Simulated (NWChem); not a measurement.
|  | SMILES | formula | geometry optimised at |
|---|---|---|---|
| A | [AlH2][O][SiH3] | AlSiH5O | PBE0/def2-SVP |
| B | O=S(=O)=O | SO3 | PBE0/def2-SVP |
| C | [SiH3][O][InH2] | InSiH5O | PBE0/def2-SVP |
| D | BO[SiH3] | BSiH5O | PBE0/def2-SVP |

### Question
Rank by vertical ionisation energy (ΔSCF), lowest first, as NWChem gives it at PBE0/def2-SVP; def2 core potentials past Kr. Flexible species stand in one conformer each, which need not be the lowest.

### Answer
C (9.86 eV), A (10.15 eV), D (10.76 eV), B (12.69 eV)
